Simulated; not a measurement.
Geometry optimisation, UKS BLYP/6-31G* in the program.

The input (input.yaml):

```yaml
crystal:
  periodic: [false, false, false]
  atoms:
    - { symbol: Si, position_ang: [0.018515, 0.06188, -0.068582] }
    - { symbol: H, position_ang: [-0.003693, 0.013832, 1.405116] }
    - { symbol: Cl, position_ang: [2.032527, 0.123763, -0.660901] }
    - { symbol: C, position_ang: [-0.896202, 1.548644, -0.766499] }
    - { symbol: H, position_ang: [-1.983053, 1.422198, -0.624527] }
    - { symbol: H, position_ang: [-0.579862, 2.462542, -0.233572] }
    - { symbol: H, position_ang: [-0.695369, 1.687758, -1.84187] }
    - { symbol: Cl, position_ang: [-0.856937, -1.715862, -0.763164] }
    - { symbol: "N", position_ang: [-0.343657, 0.167176, 3.632761] }
    - { symbol: H, position_ang: [-0.385821, -0.871821, 3.742149] }
    - { symbol: H, position_ang: [0.651954, 0.37309, 3.87929] }
magnetization:
  spin_polarized: true
  initial_magnetization: 1
basis:
  gaussian: { orbitals: "6-31G*" }
hamiltonian:
  xc: blyp
relax:
  f_tol: 0.03
  max_steps: 50
```

Command:

```bash
$ dft run input.yaml --threads 4 --pin off --max-ram 5120MiB --backend cpu --events-out ev --progress --plain --runs-dir out
```

**Question.** Where does it end, and by what steps?

**Answer.** It converged. The force dipped under the threshold on the way, but the program's further checks kept it going. After 13 steps the energy has fallen by 0.014 eV; H11 moved furthest, 0.28 Å.

```
step  energy less start (eV)  largest force component (eV/Å)  accepted
   0                  0.0000                           0.340       yes
   1                  0.0165                           0.661        no
   2                 -0.0054                           0.232       yes
   3                 -0.0092                           0.141       yes
   4                 -0.0053                           0.312        no
   5                 -0.0118                           0.049       yes
   6                 -0.0130                           0.054       yes
   7                 -0.0135                           0.038       yes
   8                 -0.0137                           0.050       yes
   9                 -0.0139                           0.042       yes
  10                 -0.0140                           0.015       yes
  11                 -0.0141                           0.021       yes
  12                 -0.0142                           0.047       yes
  13                 -0.0142                           0.026       yes
```

```xyz
11
Properties=species:S:1:pos:R:3
Si 0.028 0.097 -0.014
H -0.040 0.046 1.484
Cl 2.058 0.219 -0.538
C -0.913 1.543 -0.760
H -1.978 1.482 -0.482
H -0.506 2.494 -0.378
H -0.835 1.542 -1.859
Cl -0.756 -1.713 -0.733
N -0.274 0.206 3.541
H -0.574 -0.786 3.679
H 0.748 0.143 3.759
```

Whether the end is a true minimum wasn't checked by a vibrational analysis.

Time of the run: 26 s on 4 threads of Arm Neoverse V2, with other jobs on the host, peak memory 0.19 GiB.
